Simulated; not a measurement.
A set of 12 reactions (group exchange), with CCSD(T)/CBS values in kJ/mol:

```tsv
reaction	ΔE
`[SiH3]C([SiH3])[SiH3]` + `BCl` → `[SiH3]C([SiH3])BCl` + SiH₄	-24.8
`N[SiH2]N` + SiH₄ → `N[SiH2][SiH3]` + NH₃	68.5
`NB[SiH2]N` + `COC(=N)Cl` → `N=C(Cl)BN` + `CO[SiH2]N`	-195.3
`O=C1C[SiH]1O` + SiH₄ → `O=C1C[SiH]1[SiH3]` + H₂O	73.0
`C[O][Ge][NH2]` + `O=CF` → `[NH2][Ge][F]` + `COC=O`	-77.1
`[OH][Al]([OH])[SiH3]` + `[CH3][GaH][SH]` → `[CH3][Ga]([SiH3])[SH]` + `[OH][AlH][OH]`	-13.9
`N#CC(C#N)(C#N)C#N` + CH₄ → `CC(C#N)(C#N)C#N` + `C#N`	-66.9
`C[SiH](O)[SiH2]O` + `C=C` → `C=C[SiH](O)[SiH2]O` + CH₄	-3.8
`COC(C)=O` + `CC` → `CCC(=O)OC` + CH₄	-10.2
`C[AsH]C` + `C[SiH3]` → `C[AsH]C[SiH3]` + CH₄	-8.6
`F[CH2][AlH][I]` + SiH₄ → `F[CH2][AlH][SiH3]` + HI	156.4
`F[Si](S)(S)S` + CH₄ → `C[Si](F)(S)S` + H₂S	56.8
```

Computed with an electronic-structure code on PBE0-D4/def2-TZVP structures; ΔE is electronic, products minus reactants. CCSD(T)/CBS is the MP2 limit (def2-TZVPP, def2-QZVPP) plus CCSD(T) − MP2 in def2-TZVPP, frozen cores. Small cases extrapolate CCSD(T) itself. Functionals use def2-TZVPP. B3LYP here is the variant with VWN-RPA as its local correlation; programs differ in this. def2 core potentials past Kr. For As, Ga, Ge, I outer-core shells are correlated without core-valence functions, which leaves a few kJ/mol of doubt a bond. Scalar relativity is left out up to krypton. Each species was taken in one conformer, which may not be the lowest.

(1) Give the mean, mean absolute and largest difference (level minus CCSD(T)/CBS, kJ/mol) for: PBE-D4, r2SCAN-D4, PBE0-D4, B3LYP-D4, ωB97M-V, B2PLYP, PBE, PBE0, HF/def2-TZVPP, CCSD/def2-TZVPP, CCSD(T)/def2-TZVPP, HF/def2-QZVPP, SCS-MP2/def2-QZVPP, HF/CBS(def2). (An estimate is asked.)

The largest T1 diagnostic in the set is 0.017, for `O=C1C[SiH]1[SiH3]` (customary mark 0.02).

CCSD(T)/CBS is a level of theory with its own doubt, and the functionals carry their triple-zeta basis error, so these figures describe this set and don't rank the functionals.

Answers

(1) The program gave:
```csv
level,mean,mean absolute,largest
PBE-D4,-0.8,9.0,25.6
r2SCAN-D4,0.9,3.5,11.2
PBE0-D4,-0.3,6.3,21.8
B3LYP-D4,0.5,3.1,6.2
ωB97M-V,1.6,2.7,10.5
B2PLYP,2.3,3.2,11.8
PBE,0.3,9.6,26.8
PBE0,0.7,6.9,22.8
HF/def2-TZVPP,4.5,9.1,27.6
CCSD/def2-TZVPP,0.8,2.6,5.9
CCSD(T)/def2-TZVPP,0.4,2.3,-5.6
HF/def2-QZVPP,4.5,9.7,28.6
SCS-MP2/def2-QZVPP,2.9,4.2,13.2
HF/CBS(def2),4.5,9.7,28.7
```

Wall times of runs on species here (2 to 14 atoms): PBE-D4/def2-TZVPP single point (41 runs), 0.2 to 15 s each on 2 to 4 threads, plus one NVIDIA H100 GPU for 3 of the runs; r2SCAN-D4/def2-TZVPP single point (41 runs), 0.45 to 26 s each on 2 to 4 threads, plus one NVIDIA H100 GPU for 3 of the runs; CCSD(T)/def2-TZVPP single point (41 runs), 0.3 s to 7.4 min each on 2 to 4 threads, plus one NVIDIA H100 GPU for 7 of the runs; PBE0-D4/def2-TZVP vibrational analysis (34 runs), 0.8 s to 3.7 min each on 2 to 4 threads, plus one NVIDIA H100 GPU for 3 of the runs. They ran on various AMD EPYC, Arm Neoverse and Intel Xeon processors (where recorded). Some hosts and some GPUs were shared, and the program was a development build.
